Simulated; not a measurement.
The gradient vanishes at this geometry of C2H8Si3.

```xyz
13

C      0.5669    -0.1490     0.7688
Si    -0.6886    -0.2617     1.8619
C     -0.7052     0.7245     0.3035
Si    -1.6987     0.1988    -1.1854
Si     2.2197    -0.4009     0.0365
H     -1.2717    -0.6590     3.1580
H     -0.5547     1.8065     0.3678
H     -2.9469     1.0075    -1.2839
H     -0.9401     0.3726    -2.4570
H     -2.0671    -1.2375    -1.0471
H      2.9253     0.9028    -0.1234
H      2.1309    -1.0210    -1.3158
H      3.0301    -1.2834     0.9160
```
Charge 0, spin multiplicity 1.

Question: Minimum or saddle, according to PBE0/def2-TZVP, restricted?

Answer: Minimum. Harmonic wavenumbers (cm⁻¹): 69, 101, 109, 147, 170, 211 (the lowest ones). Another start of this set ends 287.5 kJ/mol lower at this level (C[Si]1=[SiH][SiH2]C1; Cs).
